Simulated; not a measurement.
Basis-set extrapolation for C₆H₁₅NSi (`C=CN([SiH3])C(C)(C)C`) (PBE0-D4/def2-TZVP geometry, frozen core). Multiplicity 1, RHF reference.

|  | def2-TZVPP | def2-QZVPP |
| --- | --- | --- |
| HF | -579.426479 | -579.449245 |
| MP2 correlation | -1.377078 | -1.464775 |
| CCSD(T) correlation | -1.518591 | not run |

Energies in hartree. Use E(X) = E(∞) + A·exp(−7.88·√X) for Hartree–Fock and E(X) = E(∞) + B·X^(−2.97) for correlation, with X = 3 and 4, and add CCSD(T) minus MP2 of the smaller set to the MP2 limit.

Q: What is the CCSD(T) energy at the basis-set limit?

A: HF limit: -579.449245 + (-0.022766) × 0.13774 = -579.45238. MP2 limit: -1.464775 + (-0.087697) × 0.74074 = -1.52974. Higher-order term: -1.518591 − (-1.377078) = -0.14151. Total: -581.12363 hartree, 112.0 kcal/mol below CCSD(T)/def2-TZVPP.

Wall-clock time of a run on this molecule: CCSD(T)/def2-TZVPP single point, 42 s. It ran on one NVIDIA H100 GPU, with 4 threads of AMD EPYC 7R13. Shared host and GPU; development build.
